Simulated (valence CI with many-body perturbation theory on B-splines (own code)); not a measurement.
## Es XXXVII: calculated level list

Method: relativistic CI+MBPT: three valence electrons over a frozen Dirac-Fock core [Kr] 4d10 4f14, radial functions for each j: 11 s, 11 p, 10 d, 8 f, 5 g, 2 h, with the one-electron correlation potential Σ1 (screened to all orders), the two-electron term Σ2, the three-electron term Σ3, Breit, model QED; selected single and double excitations, second order for the rest, scaled by the run's own slope (own B-spline code, finite nucleus).

The last digits are not significant, and no measured levels were compared; by estimate large intervals hold to a few tenths of a per cent, small ones and those within an open d or f shell to about a per cent. The list stops below the first excitations out of the core.

Levels 1 to 7 of 7, with energies above the lowest level, (5s^2 5p1/2) J=1/2. "Leading %" is the weight of the configuration and term that name the level; weights of strongly mixed levels are sums over their largest components and can fall short, so below about 35 % the name and the second component can differ from the true leading terms, or belong to a minority configuration. In the jj column 3d3/2^4 stands for four electrons in 3d with j = 3/2. Lifetimes count E1, E2, E3, M1 and M2 decay at the calculated energies, and are blank where another channel may lead or the interval is too uncertain; long ones can be off by a factor of two.

| No. | Configuration | Term | J | E (eV) | Leading % | Leading jj | g | Lifetime |
| --- | --- | --- | --- | --- | --- | --- | --- | --- |
| 1 | 5s²5p | ²P° | 1/2 | 0.00 | 100 | 5s^2 5p1/2 (100 %) | 0.661 |  |
| 2 | 5s5p² | ⁴P | 1/2 | 82.46 | 52 | 5s 5p1/2^2 (99 %) | 2.112 | 26.4 ps |
| 3 | 5s²5p | ²P° | 3/2 | 117.94 | 99 | 5s^2 5p3/2 (99 %) | 1.331 | 58.9 ns |
| 4 | 5s5p² | ⁴P | 3/2 | 190.72 | 89 | 5s 5p1/2 5p3/2 (100 %) | 1.642 | 84.5 ps |
| 5 | 5s5p² | ²D | 5/2 | 196.86 | 62 | 5s 5p1/2 5p3/2 (99 %) | 1.347 | 59.5 ps |
| 6 | 5s5p² | ²D | 3/2 | 204.64 | 60 | 5s 5p1/2 5p3/2 (97 %) | 1.008 | 1.36 ps |
| 7 | 5s5p² | ²P | 1/2 | 205.40 | 69 | 5s 5p1/2 5p3/2 (99 %) | 1.274 | 861 fs |

The ionisation energy to 5s² ¹S0 of the next ion comes out as 1366.5 eV (NIST: 1360 ± 70 eV (theoretical)). All 7 levels together are meant to be complete up to 244.01 eV.

The run behind this needed 2.3 min of wall time on one thread of Intel Xeon Platinum 8259CL (Skylake/Cascade Lake). The host was shared with other jobs, which can slow a run.
